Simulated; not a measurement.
Born–Oppenheimer molecular dynamics of BCl$_{2}$H$_{3}$O (7 atoms, charge 0, multiplicity 1). It starts at the highest image of a converged band. Of that band: The profile has 2 maxima (images 3, 5) with wells between them (image 4): this band takes more than one step, which may be the mechanism or a detour left from its start path. Neighbouring images differ by up to 1.5 eV, so the band resolves the path poorly. A vibrational analysis at the climbing image gives one clearly imaginary mode, 876i cm⁻¹: a first-order saddle point.

Method: RKS PBE0-D4/def2-SVP.

```
ensemble                      : NVE (velocity Verlet)
time step                     : 0.5 fs
steps asked                   : 200
starting velocities drawn for : 100 K
seed                          : 10369
```

First frame:

```xyz
7
Properties=species:S:1:pos:R:3
B 0.144 0.087 -0.001
H 0.191 -0.391 1.247
Cl 1.740 -0.094 -0.722
O -0.960 -0.245 -0.705
H -1.802 -0.051 -0.281
Cl -0.079 2.083 0.829
H 0.082 0.615 1.382
```

Q: How far do the bonds stretch over the last three quarters of this one trajectory? (Pairs bonded in most of those frames.)

A: 
```tsv
bond	mean (Å)	spread (Å)	shortest	longest
B1–H2	1.214	0.024	1.18	1.26
B1–Cl3	1.767	0.014	1.75	1.79
B1–O4	1.348	0.018	1.31	1.37
O4–H5	0.964	0.011	0.94	0.98
Cl6–H7	1.296	0.012	1.28	1.31
```

Mean temperature of the second half: 1433 K. The conserved energy stayed within 0.069 meV per atom of its start (net change 0.025 meV per atom), so the integration is sound. The kinetic energy rose, since the run started high on the potential surface and went downhill. It ends in pieces (BClH2O + ClH), so much of that is their flight and rotation, not heat. A run of 0.1 ps of so small a system gives no equilibrium averages. The orbitals stay closed-shell, which can raise the energy where a bond breaks towards radicals; this wasn't checked here.

Run time: 9.4 min on 1 thread of Intel(R) Xeon(R) Platinum 8259CL CPU @ 2.50GHz (Skylake/Cascade Lake), on a shared host, peak memory 0.2 GiB.
